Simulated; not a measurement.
All-electron atom: neutral tantalum in [Xe] 4f14 5d3 6s2.

All-electron calculation, scalar-relativistic Kohn-Sham, r2SCAN, spin-polarised, spherical densities, finite nucleus; open shells are filled with parallel spins first (spin-orbit coupling, left out, can overturn this in heavy ions); meta-GGA in the generalised Kohn-Sham scheme; Fermi nuclear charge, rms radius 5.3507 fm. Program: a radial shooting solver on a logarithmic mesh with Libxc functionals.

Energy parts (eV):
part                       energy
total                  -424606.61
kinetic                 466400.69
electron-nucleus      -1048579.10
Hartree                 166161.62
exchange-correlation     -8589.83

Orbitals (lengths in bohr, moments of r in powers of bohr):
1s up: occ. 1; eigenvalue (eV) -67437.25; <r> 0.01867; <r^4> 6.214e-07; <1/r> 85.40
1s down: occ. 1; eigenvalue (eV) -67437.26; <r> 0.01867; <r^4> 6.214e-07; <1/r> 85.40
2s up: occ. 1; eigenvalue (eV) -11611.90; <r> 0.07894; <r^4> 0.00009391; <1/r> 19.97
2s down: occ. 1; eigenvalue (eV) -11611.74; <r> 0.07894; <r^4> 0.00009391; <1/r> 19.97
2p up: occ. 3; eigenvalue (eV) -10173.87; <r> 0.07057; <r^4> 0.00007338; <1/r> 18.15
2p down: occ. 3; eigenvalue (eV) -10173.75; <r> 0.07057; <r^4> 0.00007338; <1/r> 18.15
3s up: occ. 1; eigenvalue (eV) -2669.594; <r> 0.2046; <r^4> 0.003453; <1/r> 7.404
3s down: occ. 1; eigenvalue (eV) -2669.604; <r> 0.2046; <r^4> 0.003453; <1/r> 7.404
3p up: occ. 3; eigenvalue (eV) -2239.820; <r> 0.2047; <r^4> 0.003709; <1/r> 6.845
3p down: occ. 3; eigenvalue (eV) -2239.818; <r> 0.2047; <r^4> 0.003709; <1/r> 6.844
3d up: occ. 5; eigenvalue (eV) -1737.403; <r> 0.1857; <r^4> 0.002882; <1/r> 6.462
3d down: occ. 5; eigenvalue (eV) -1737.332; <r> 0.1857; <r^4> 0.002882; <1/r> 6.462
4s up: occ. 1; eigenvalue (eV) -549.6581; <r> 0.4589; <r^4> 0.08194; <1/r> 3.130
4s down: occ. 1; eigenvalue (eV) -549.5674; <r> 0.4589; <r^4> 0.08197; <1/r> 3.129
4p up: occ. 3; eigenvalue (eV) -408.0496; <r> 0.4875; <r^4> 0.1091; <1/r> 2.849
4p down: occ. 3; eigenvalue (eV) -407.9753; <r> 0.4876; <r^4> 0.1091; <1/r> 2.849
4d up: occ. 5; eigenvalue (eV) -225.8368; <r> 0.5232; <r^4> 0.1635; <1/r> 2.530
4d down: occ. 5; eigenvalue (eV) -225.7421; <r> 0.5231; <r^4> 0.1631; <1/r> 2.530
4f up: occ. 7; eigenvalue (eV) -24.9068; <r> 0.6414; <r^4> 0.7140; <1/r> 1.999
4f down: occ. 7; eigenvalue (eV) -24.6241; <r> 0.6359; <r^4> 0.6614; <1/r> 2.007
5s up: occ. 1; eigenvalue (eV) -75.1342; <r> 1.108; <r^4> 2.840; <1/r> 1.202
5s down: occ. 1; eigenvalue (eV) -73.9364; <r> 1.098; <r^4> 2.719; <1/r> 1.213
5p up: occ. 3; eigenvalue (eV) -41.2211; <r> 1.302; <r^4> 5.832; <1/r> 1.005
5p down: occ. 3; eigenvalue (eV) -39.4080; <r> 1.284; <r^4> 5.501; <1/r> 1.021
5d up: occ. 3; eigenvalue (eV) -4.4320; <r> 2.185; <r^4> 71.83; <1/r> 0.6066
5d down: occ. 0; eigenvalue (eV) -2.0568; <r> 2.405; <r^4> 132.9; <1/r> 0.5745
6s up: occ. 1; eigenvalue (eV) -6.1212; <r> 3.197; <r^4> 213.4; <1/r> 0.3967
6s down: occ. 1; eigenvalue (eV) -4.7745; <r> 3.534; <r^4> 330.3; <1/r> 0.3539

The highest occupied level is 5d up at -4.432 eV. The spin density at the nucleus is 7.35 e/bohr^3 (1s 0.18, 2s -1.19, 3s 0.50, 4s 1.71, 5s -15.98, 6s 22.12). The electron density at the nucleus is 1.394e+06 e/bohr^3 (large components only). Spin moment in Bohr magnetons: 3. Summed over all electrons, <r^2> = 70.92 bohr^2, which gives a Langevin (diamagnetic) susceptibility term of -56.2 x 10^-6 cm^3/mol.

Cost: the calculation behind this took 0.25 s on one thread (processor not recorded).
